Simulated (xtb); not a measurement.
xtb input (GFN2-xTB):

```bash
xtb mol.xyz --gfn 2 --sp --chrg 0 --uhf 2
```
mol.xyz:
```
1

Ba     0.00000000     0.00000000     0.00000000
```

From its output:

```
[ERROR] Program stopped due to fatal error
-3- Single point calculation terminated
-2- xtb_calculator_singlepoint: Electronic structure method terminated
-1- scf: Self consistent charge iterator did not converge
########################################################################
```

Convergence was not reached in 250 iterations: the energy kept alternating between two values. The run asked for the triplet (`--uhf 2`), an excited state of the barium atom, whose ground state is the closed-shell 6s² singlet.
